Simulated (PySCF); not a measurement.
# NQR parameters of In(SMe2)Cl3, C₂H₆Cl₃InS

Geometry:
```
atom   x (Å)   y (Å)   z (Å)
 In1   0.656   0.721  -1.817
  S2   0.387   0.617   0.799
  C3   0.874  -1.106   1.041
  C4  -1.418   0.509   0.826
  H5   0.369  -1.744   0.302
  H6   0.638  -1.412   2.068
  H7   1.960  -1.145   0.880
  H8  -1.757  -0.251   0.108
  H9  -1.755   0.279   1.846
 H10  -1.789   1.497   0.521
Cl11   2.972   0.530  -2.098
Cl12  -0.524   2.705  -2.215
Cl13  -0.583  -1.252  -2.237
```

[PySCF 2.14 with density-fitted X2C routines: field gradients with picture change; PBE0/pcSseg-1 (x2c-TZVPall-2c with s functions decontracted on In), 2c X2C, spin–orbit coupling included (SNSO), gas phase, Gaussian nuclear model, PBE0-D3(BJ)/def2-SVP geometry]

Quadrupole moments (barn): 115In 0.77, 35Cl -0.08165, 33S -0.0678.

Problem. Give Vzz, the asymmetry η and eQq/h.

Solution. 
```tsv
nucleus	atoms	Vzz (au)	η	eQq/h (MHz)
115In	In1	1.720	0.32	311.2
35Cl	Cl11/Cl12/Cl13	2.104	0.09	-40.4
33S	S2	-2.041	0.80	32.5
```

Problem. Where would the pure NQR of 35Cl at Cl11/Cl12/Cl13 lie?

Solution. I = 3/2: ν = ½|eQq/h|(1 + η²/3)^½ = 20 MHz, an estimate for the free molecule; solids mostly lie some per cent lower.

Problem. What do the heavy atoms' gradients become without picture change?

Solution. 
```csv
atoms,with picture change,without
In1,1.720,1.907
```

Vzz in au. Without picture change the untransformed operator acts on decoupled orbitals, whose amplitude near the nucleus is too large.

Run time: the PySCF run behind this (13 atoms in its input) took 3.9 min of wall time on one thread of Intel Xeon 6975P-C, with a peak memory of 1.9 GiB. The host was shared with other jobs.
